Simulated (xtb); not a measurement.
xtb input (GFN2-xTB):

```bash
xtb mol.xyz --gfn 2 --sp --chrg 0 --uhf 1
```
mol.xyz:
```
2

Y     -0.00000000    -0.00000000    -0.30669767
O      0.00000000     0.00000000     1.49515112
```

End of the output:

```
         :::::::::::::::::::::::::::::::::::::::::::::::::::::
         ::                     SUMMARY                     ::
         :::::::::::::::::::::::::::::::::::::::::::::::::::::
         :: total energy              -5.214495654683 Eh    ::
         :: gradient norm              0.028110560483 Eh/a0 ::
         :: HOMO-LUMO gap              1.282300967819 eV    ::
         ::.................................................::
         :: SCC energy                -5.226920689099 Eh    ::
         :: -> isotropic ES            0.024258364318 Eh    ::
         :: -> anisotropic ES          0.007521627284 Eh    ::
         :: -> anisotropic XC         -0.001916192265 Eh    ::
         :: -> dispersion             -0.000901046969 Eh    ::
         :: repulsion energy           0.012425034415 Eh    ::
         :: add. restraining           0.000000000000 Eh    ::
         :: total charge              -0.000000000005 e     ::
         :::::::::::::::::::::::::::::::::::::::::::::::::::::

           -------------------------------------------------
          |                Property Printout                |
           -------------------------------------------------

    * Orbital Energies and Occupations

         #    Occupation            Energy/Eh            Energy/eV
Note: The following floating-point exceptions are signalling: IEEE_UNDERFLOW_FLAG IEEE_DENORMAL
normal termination of xtb
      -------------------------------------------------------------
         1        2.0000           -0.6601960             -17.9648
         2        2.0000           -0.4776139             -12.9965
         3        2.0000           -0.4020528             -10.9404
         4        2.0000           -0.4020528             -10.9404
         5        1.0000           -0.3542517              -9.6397 (HOMO)
         6                         -0.3071280              -8.3574 (LUMO)
         7                         -0.3071280              -8.3574
         8                         -0.2994676              -8.1489
         9                         -0.2994676              -8.1489
        10                         -0.2534265              -6.8961
        11                         -0.0066652              -0.1814
        12                         -0.0066652              -0.1814
        13                          0.2721938               7.4068
      -------------------------------------------------------------
                  HL-Gap            0.0471237 Eh            1.2823 eV
             Fermi-level           -0.3544211 Eh           -9.6443 eV

     #   Z          covCN         q      C6AA      α(0)
     1  39 Y        0.690     0.492  2106.238   146.087
     2   8 O        0.690    -0.492    23.697     6.522

 Mol. C6AA /au·bohr⁶  :       2467.675298
 Mol. C8AA /au·bohr⁸  :     423010.366817
 Mol. α(0) /au        :        152.609252

Wiberg/Mayer (AO) data.
largest (>0.10) Wiberg bond orders for each atom

 ---------------------------------------------------------------------------
     #   Z sym  total        # sym  WBO       # sym  WBO       # sym  WBO
 ---------------------------------------------------------------------------
     1  39 Y    1.693 --     2 O    1.693
     2   8 O    1.693 --     1 Y    1.693
 ---------------------------------------------------------------------------

Topologies differ in total number of bonds
Writing topology from bond orders to xtbtopo.mol

molecular dipole:
                 x           y           z       tot (Debye)
 q only:        0.000       0.000      -1.677
   full:       -0.000       0.000      -2.165       5.503
molecular quadrupole (traceless):
                xx          xy          yy          xz          yz          zz
 q only:        1.883       0.000       1.883       0.000       0.000      -3.765
  q+dip:        2.135       0.000       2.135      -0.000       0.000      -4.270
   full:        3.085       0.000       3.085      -0.000       0.000      -6.171

           -------------------------------------------------
          | TOTAL ENERGY               -5.214495654683 Eh   |
          | GRADIENT NORM               0.028110560483 Eh/α |
          | HOMO-LUMO GAP               1.282300967819 eV   |
           -------------------------------------------------

------------------------------------------------------------------------
------------------------------------------------------------------------
 total:
 SCF:
```
